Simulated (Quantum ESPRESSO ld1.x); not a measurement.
Input file for ld1.x (Quantum ESPRESSO 7.5):

```
 &input
    zed=95.0,
    iswitch=1,
    rel=2,
    dft='BLYP',
    config='[Rn] 5f7 7s2',
    rel_dist='average',
    lsmall=.true.,
    prefix='ld1',
    max_out_wfc=37,
    file_charge='ld1.rho',
 /
```

Command: `OMP_NUM_THREADS=1 ld1.x < ld1.in > ld1.out`

It prints (banner and zero overlaps left out):

```
     Program LD1 v.7.5 starts

 classical turning point too close to mesh           7           0          -1   [2 such lines]
 classical turning point too close to mesh           5           3           3
 state nlj           5           3   2.5000000000000000       not converged   [4 such lines]
     --------------------------- All-electron run ----------------------------

     dirac relativistic calculation

     atomic number is 95.00
     dft =BLYP   lsd =0 sic =0 latt =0  beta=0.20 tr2=1.0E-14
     Exchange-correlation= BLYP
                           (   1   3   1   3   0   0   0)
     mesh =2145 r(mesh) =  99.29777 a.u. xmin = -8.00 dx = 0.00800
     1 Ry =  13.60569312 eV, c = 137.03599908

     n l j   nl                  e(Ry)          e(Ha)          e(eV)
     Spin orbit split results
     1 0 0.5 1S 1( 2.00)     -9212.8047     -4606.4023   -125346.5935
     2 0 0.5 2S 1( 2.00)     -1741.6171      -870.8086    -23695.9085
     2 1 0.5 2P 1( 2.00)     -1680.5009      -840.2504    -22864.3792
     2 1 1.5 2P 1( 4.00)     -1349.7482      -674.8741    -18364.2602
     3 0 0.5 3S 1( 2.00)      -444.0264      -222.0132     -6041.2874
     3 1 0.5 3P 1( 2.00)      -416.3623      -208.1811     -5664.8972
     3 1 1.5 3P 1( 4.00)      -339.4988      -169.7494     -4619.1160
     4 0 0.5 4S 1( 2.00)      -115.1428       -57.5714     -1566.5977
     4 1 0.5 4P 1( 2.00)      -102.5845       -51.2923     -1395.7338
     4 1 1.5 4P 1( 4.00)       -82.2190       -41.1095     -1118.6468
     3 2 1.5 3D 1( 4.00)      -296.4843      -148.2422     -4033.8750
     3 2 2.5 3D 1( 6.00)      -281.1927      -140.5963     -3825.8211
     5 0 0.5 5S 1( 2.00)       -25.8221       -12.9111      -351.3277
     5 1 0.5 5P 1( 2.00)       -20.8337       -10.4168      -283.4569
     5 1 1.5 5P 1( 4.00)       -15.8195        -7.9097      -215.2351
     4 2 1.5 4D 1( 4.00)       -62.4680       -31.2340      -849.9206
     4 2 2.5 4D 1( 6.00)       -58.7674       -29.3837      -799.5707
     6 0 0.5 6S 1( 2.00)        -3.7031        -1.8515       -50.3826
     5 2 1.5 5D 1( 4.00)        -8.5599        -4.2799      -116.4631
     5 2 2.5 5D 1( 6.00)        -7.8145        -3.9073      -106.3220
     4 3 2.5 4F 1( 6.00)       -32.7667       -16.3833      -445.8134
     4 3 3.5 4F 1( 8.00)       -31.7758       -15.8879      -432.3312
     6 1 0.5 6P 1( 2.00)        -2.2620        -1.1310       -30.7765
     6 1 1.5 6P 1( 4.00)        -1.4830        -0.7415       -20.1777
     5 3 2.5 5F 1( 3.00)        -0.2112        -0.1056        -2.8741
     5 3 3.5 5F 1( 4.00)        -0.1267        -0.0634        -1.7242
     7 0 0.5 7S 1( 2.00)        -0.2791        -0.1395        -3.7970
     Averaged results
     1 0     1S 1( 2.00)     -9212.8047     -4606.4023   -125346.5935
     2 0     2S 1( 2.00)     -1741.6171      -870.8086    -23695.9085
     2 1     2P 1( 6.00)     -1459.9991      -729.9996    -19864.2998
     3 0     3S 1( 2.00)      -444.0264      -222.0132     -6041.2874
     3 1     3P 1( 6.00)      -365.1199      -182.5600     -4967.7098
     4 0     4S 1( 2.00)      -115.1428       -57.5714     -1566.5977
     4 1     4P 1( 6.00)       -89.0075       -44.5038     -1211.0091
     3 2     3D 1(10.00)      -287.3093      -143.6547     -3909.0426
     5 0     5S 1( 2.00)       -25.8221       -12.9111      -351.3277
     5 1     5P 1( 6.00)       -17.4909        -8.7454      -237.9757
     4 2     4D 1(10.00)       -60.2476       -30.1238      -819.7107
     6 0     6S 1( 2.00)        -3.7031        -1.8515       -50.3826
     5 2     5D 1(10.00)        -8.1127        -4.0563      -110.3784
     4 3     4F 1(14.00)       -32.2004       -16.1002      -438.1093
     6 1     6P 1( 6.00)        -1.7427        -0.8713       -23.7106
     5 3     5F 1( 7.00)        -0.1629        -0.0815        -2.2170
     7 0     7S 1( 2.00)        -0.2791        -0.1395        -3.7970

     final scf error:  4.6E-15 reached in  46 iterations

     Etot =  -61044.580981 Ry,  -30522.290490 Ha, -830553.835648 eV

     Ekin =   76366.977623 Ry,   38183.488812 Ha, 1039025.662270 eV
     Encl = -159053.026568 Ry,  -79526.513284 Ha,-2164026.669763 eV
     Eh   =   22661.336303 Ry,   11330.668152 Ha,  308323.187496 eV
     Exc  =   -1019.868339 Ry,    -509.934170 Ha,  -13876.015652 eV
```

Run on one thread of a shared host, so times are rough (Intel(R) Xeon(R) Processor @ 2.60GHz): 1 s of CPU time, 1.2 s wall, 46 iterations on 2145 mesh points.
